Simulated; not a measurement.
Results of a calculation; reference values are marked as such.
All-electron atom: Ts in [Rn] 5f14 6d10 7s2 7p3 7d2 (a chosen configuration; the ground configuration is not known). Level of theory: non-relativistic Kohn-Sham, TPSS, spin-polarised, spherical densities, point nucleus; open shells are filled with parallel spins first (spin-orbit coupling, left out, can overturn this in heavy ions); meta-GGA in the generalised Kohn-Sham scheme; relativity is left out, which matters for an element this heavy (a radial shooting solver on a logarithmic mesh with Libxc functionals).

Normalised radial functions P(r) = r R(r), r in bohr:

| r | 6d up | 7d up |
|---|---|---|
| 0.001382 | 0.0000 | 0.0000 |
| 0.002288 | 0.0002 | 0.0000 |
| 0.003787 | 0.0007 | 0.0002 |
| 0.006219 | 0.0028 | 0.0007 |
| 0.01029 | 0.0109 | 0.0026 |
| 0.01704 | 0.0379 | 0.0091 |
| 0.02821 | 0.1109 | 0.0267 |
| 0.04632 | 0.2359 | 0.0566 |
| 0.07667 | 0.2682 | 0.0643 |
| 0.1269 | -0.0899 | -0.0220 |
| 0.2084 | -0.3736 | -0.0891 |
| 0.345 | 0.3218 | 0.0792 |
| 0.5711 | 0.3034 | 0.0628 |
| 0.9453 | -0.8834 | -0.2085 |
| 1.552 | -0.8189 | -0.0260 |
| 2.57 | -0.1992 | 0.4031 |
| 4.254 | -0.0121 | 0.4836 |
| 6.985 | -0.0001 | 0.2618 |
| 11.56 | 0.0000 | 0.0722 |

6d up: eigenvalue -44.360 eV, 3 radial nodes at r = 0.116, 0.288, 0.651 bohr, <r> = 1.31 bohr, 90 % of the charge inside 1.89 bohr. 7d up: eigenvalue -1.332 eV, 4 radial nodes at r = 0.116, 0.286, 0.637, 1.60 bohr, <r> = 4.70 bohr, 90 % of the charge inside 7.34 bohr.

The run behind this took 0.38 s on one thread (processor not recorded).
